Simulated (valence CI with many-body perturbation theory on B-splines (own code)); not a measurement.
Missing levels of Es LI

Calculated by configuration interaction combined with many-body perturbation theory (CI+MBPT): three valence electrons over a frozen Dirac-Fock core [Kr] 4d10, a basis of 8 s, 8 p, 9 d, 9 f, 6 g, 3 h, 2 i functions for each j, with the one-electron correlation potential Σ1 (screened to all orders), the two-electron term Σ2, the three-electron term Σ3, Breit, model QED; selected single and double excitations, second order for the rest (own B-spline code, finite nucleus).

The last digits are not significant, and no measured levels were compared; by estimate large intervals hold to a few tenths of a per cent, small ones and those within an open d or f shell to about a per cent. Core correlation moves these levels by up to 7800 cm⁻¹, and in measured spectra 5 to 20 % of such shifts remained as error; rates that hang on mixing are uncertain with them. Only levels of the ground parity were solved; by the run's estimate the other parity begins above the list, which can be wrong where configurations are misplaced.

| Level | E (cm⁻¹) |
| --- | --- |
| (4f5/2^3) J=9/2 | 0.0 |
| (4f5/2^3) J=3/2 | 65804 |
| (4f5/2^3) J=5/2 | 108150 |
| (4f5/2^2 4f7/2) J=11/2 [a] | ? |
| (4f5/2^2 4f7/2) J=9/2 [a] | 198770 |
| (4f5/2^2 4f7/2) J=13/2 | 221490 |
| (4f5/2^2 4f7/2) J=5/2 [a] | ? |
| (4f5/2^2 4f7/2) J=3/2 [a] | 226010 |
| (4f5/2^2 4f7/2) J=7/2 [a] | ? |
| (4f5/2^2 4f7/2) J=15/2 | ? |
| (4f5/2^2 4f7/2) J=7/2 [b] | 256640 |
| (4f5/2^2 4f7/2) J=1/2 | 276640 |
| (4f5/2^2 4f7/2) J=5/2 [b] | 277020 |
| (4f5/2^2 4f7/2) J=3/2 [b] | 277760 |
| (4f5/2^2 4f7/2) J=11/2 [b] | 279510 |
| (4f5/2^2 4f7/2) J=9/2 [b] | 301890 |
| (4f5/2 4f7/2^2) J=13/2 [a] | 356620 |
| (4f5/2 4f7/2^2) J=9/2 [a] | ? |
| (4f5/2 4f7/2^2) J=7/2 [a] | ? |
| (4f5/2 4f7/2^2) J=15/2 | 398230 |

Levels are named by their leading jj configuration (3d3/2^4 stands for four electrons in 3d with j = 3/2), which in mixed levels can hold well under half, so a name can repeat and another be missing. Letters in brackets count levels of one name in rising energy.

The levels stand in rising order. What does the calculation give for the missing energies?

(4f5/2^2 4f7/2) J=11/2 [a] 164200; (4f5/2^2 4f7/2) J=5/2 [a] 223600; (4f5/2^2 4f7/2) J=7/2 [a] 227030; (4f5/2^2 4f7/2) J=15/2 252690; (4f5/2 4f7/2^2) J=9/2 [a] 390140; (4f5/2 4f7/2^2) J=7/2 [a] 392930.

The run behind this took 1.7 min of wall time on one thread of Arm Neoverse V1. The host was shared with other jobs.
